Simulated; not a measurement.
Reactions of B₂FH₃O, SMILES `BOBF`.

Gas-phase electronic energies from the program, PBE0-D4/def2-TZVP geometries. CCSD(T)/CBS is the MP2 limit (def2-TZVPP, def2-QZVPP) plus CCSD(T) − MP2 in def2-TZVPP, frozen cores. This one scheme is used for every species. Double bonds are as drawn, so ΔE can hold a change between cis and trans. Functionals use def2-TZVPP. B3LYP here is the variant with VWN-RPA as its local correlation; programs differ in this. For Br, Ge outer-core shells are correlated without core-valence functions, which leaves a few kJ/mol of doubt a bond. Scalar relativity is left out up to krypton. One conformer a species, not always the lowest. Close contacts that the SMILES don't draw, and that count in the energies: Br···B 2.28 Å in `BC(C)Br`.

```tsv
reaction	CCSD(T)/CBS(def2) (kJ/mol)
`BOBF` + `C[CH]1[CH2][Al]1[CH3]` → `[BH2][Al]1[CH2][CH]1C` + `COBF`	?
`BOBF` + `B[SiH2]O` → `B[SiH2]OBF` + `BO`	-31
`BOBF` + `OB[SiH3]` → `BOB[SiH3]` + `OBF`	6
`BOBF` + `OC/N=C\F` → `OBOBF` + `C/N=C\F`	?
`BOBF` + `CC(F)C=N` → `CC(F)BF` + `BOC=N`	155
`BOBF` + `C[CH]([GeH3])Br` → `BC(C)Br` + `FB[O][GeH3]`	48
`BOBF` + `OCF` → `FBOCF` + `BO`	-16
`BOBF` + HBr → `FBBr` + `BO`	37
`BOBF` + `BCCBO` → `BCCB` + `OBOBF`	-13
`BOBF` + `F[SiH](F)[SiH](Cl)Cl` → `BOB` + `F[Si](F)(F)[SiH](Cl)Cl`	?
```

(1) Fill in the missing values. (Estimate.)

Largest T1 diagnostic: 0.020, for `[BH2][Al]1[CH2][CH]1C`.

Results:

(1) The program gave: `BOBF` + `C[CH]1[CH2][Al]1[CH3]` → `[BH2][Al]1[CH2][CH]1C` + `COBF`: +221.8 kJ/mol; `BOBF` + `OC/N=C\F` → `OBOBF` + `C/N=C\F`: -212.9 kJ/mol; `BOBF` + `F[SiH](F)[SiH](Cl)Cl` → `BOB` + `F[Si](F)(F)[SiH](Cl)Cl`: +1.4 kJ/mol.

Wall-clock times of runs on species here (2 to 14 atoms): PBE0-D4/def2-TZVPP single point (28 runs), 0.5 to 6.5 s each on 2 to 4 threads, plus one NVIDIA H100 GPU for one of the runs; PBE0-D4/def2-TZVP vibrational analysis (21 runs), 3.5 s to 3.3 min each on 2 to 4 threads, plus one NVIDIA H100 GPU for one of the runs. They ran on various AMD EPYC, Arm Neoverse and Intel Xeon processors (where recorded). Some hosts and some GPUs were shared with other jobs. The program was a development build.
